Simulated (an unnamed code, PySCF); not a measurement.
Reaction 2 R1 → P1, each structure at its B3LYP-D3(BJ)/def2-TZVP stationary point, reached from a drawn start (curvature not checked).
R1, CuI2 (SMILES [I][Cu][I]) (charge 0, multiplicity 2):
```
atom    x (Å)    y (Å)    z (Å)
----  -------  -------  -------
Cu     0.0000   0.0001  -0.0033
I      2.4124  -0.0037   0.0099
I     -2.4124   0.0036  -0.0067
```
P1, Cu2I4 (SMILES [I][Cu]1[I][Cu]([I])[I]1) (charge 0, multiplicity 3):
```xyz
6

Cu     1.65323    -0.27121    -0.00087
Cu    -1.64961     0.25016     0.00007
I      0.26852     1.94372    -0.01802
I     -0.26379    -1.96340     0.01386
I      4.03322     0.26592    -0.00568
I     -4.04178    -0.22508     0.01065
```

```json
[
 {"level": "HF/def2-SVP", "reaction energy (kcal/mol)": "8.98"},
 {"level": "HF/def2-TZVPP", "reaction energy (kcal/mol)": "-12.26"},
 {"level": "BLYP-D3(BJ)/def2-TZVPP", "reaction energy (kcal/mol)": "-28.93"},
 {"level": "revPBE-D4/def2-TZVPP", "reaction energy (kcal/mol)": "-30.55"},
 {"level": "r2SCAN-D3(BJ)/def2-TZVPP", "reaction energy (kcal/mol)": "-33.34"},
 {"level": "r2SCAN-D4/def2-TZVPP", "reaction energy (kcal/mol)": "-33.06"},
 {"level": "BHLYP/def2-TZVPP", "reaction energy (kcal/mol)": "-30.13"},
 {"level": "BHLYP-D3(BJ)/def2-TZVPP", "reaction energy (kcal/mol)": "-39.99"},
 {"level": "BHLYP-D4/def2-TZVPP", "reaction energy (kcal/mol)": "-40.14"},
 {"level": "M06-2X/def2-TZVPP", "reaction energy (kcal/mol)": "-38.51"},
 {"level": "CAM-B3LYP-D4/def2-TZVPP", "reaction energy (kcal/mol)": "-34.37"},
 {"level": "B2PLYP/def2-TZVPP", "reaction energy (kcal/mol)": "-36.69"},
 {"level": "SCS-MP2/def2-QZVPP", "reaction energy (kcal/mol)": "-30.17"},
 {"level": "CCSD(T)/def2-SVP", "reaction energy (kcal/mol)": "-54.88"}
]
```

P less R. No zero-point or thermal terms; open shells are unrestricted; no spin–orbit coupling. The spin states of the d-block species are the ones drawn and need not be the lowest.

Correlated levels freeze the cores. In cc and def2 sets filled d and f shells under p-block atoms count as core.

Doubts at one or more of the structures used: T1 above 0.05 (CCSD(T)/def2-SVP). The two Hartree–Fock rows differ even in sign, so the def2-SVP values, CCSD(T) included, should be read with caution.

Programs: unnamed code (Gaussian orbitals); PySCF for M06-2X and the D3/D4 terms. Each number belongs to the level named beside it. Elements past Kr take the def2 small-core potentials, without spin–orbit coupling.

The unnamed code is an electronic-structure program.
